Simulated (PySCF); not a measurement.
Assigning NMR signals

Atom-mapped SMILES (the numbers label the heavy atoms): `[O:1]=[C:2]([OH:3])[c:4]1[cH:5][cH:6][cH:7][o:8]1` (H(Xn): hydrogen on atom n).

- PBE0-D3(BJ)/def2-SVP geometry
- spin–spin couplings from B3LYP/pcJ-1 (without the spin–dipole term)
- PBE0/pcSseg-1 with gauge-including orbitals
- program: PySCF
- single conformer, no solvent, non-relativistic Hamiltonian

Referencing at the same level of theory: TMS for ¹³C and ¹H.

Problem. Assign these signals to the numbered atoms. ¹³C{¹H} NMR (computed): δ 159.8 (C), 151.3 (CH), 146.8 (C), 124.6 (CH), 117.0 (CH).

Solution. 
159.8 → C2, carboxylic acid carbon: it is a carbonyl in resonance with an O or N lone pair, the region of acids, esters and amides
151.3 → C7, aromatic CH next to the ring oxygen
146.8 → C4, substituted aromatic carbon next to the ring oxygen
124.6 → C5, aromatic CH
117.0 → C6, aromatic CH

Problem. Assign these signals to the numbered atoms. ¹H NMR (400 MHz, computed): δ 7.58 (d, J = 2.1 Hz, 1H), 7.33 (d, J = 3.9 Hz, 1H), 6.64 (dd, J = 3.9, 2.1 Hz, 1H), 5.53 (br s, 1H).

Solution. 
| δ (ppm) | atoms | environment | reason |
| --- | --- | --- | --- |
| 7.58 | H(C7) | hydrogen on an aromatic CH next to the ring oxygen | the ring current deshields protons in the ring plane |
| 7.33 | H(C5) | hydrogen on an aromatic CH | aromatic region |
| 6.64 | H(C6) | hydrogen on an aromatic CH | – |
| 5.53 | H(O3) | hydrogen on an acid hydroxyl oxygen | labile proton, position sensitive to the medium |

Exchangeable OH/NH protons stand at their gas-phase positions; hydrogen bonding in a real sample shifts them, mostly to higher δ. Multiplet labels drop couplings under 1 Hz and merge nearly equal ones. Unscaled 3J(H,H) at this level run about 9 % above measured values. Shifts are as computed. Against solution values, carbons near 30 ppm lie about +2 ppm off and those near 130 ppm about +4 ppm. Of 246 compounds with measured shifts, 49 miss one by over three times the rms of a fit or turn the order of signals round; such compounds aren't used in these exercises. The C=O carbon of an acid or of an amide with N–H lies up to 10 ppm further downfield in solution, through hydrogen bonding that the calculation lacks.

Wall time of the runs with 12 atoms in the input: PBE0/pcSseg-1 NMR shielding, 12 s; B3LYP/pcJ-1 indirect spin-spin coupling, 22 s. They ran on one thread (processor not recorded). The times give a sense of scale, and aren't a controlled comparison.
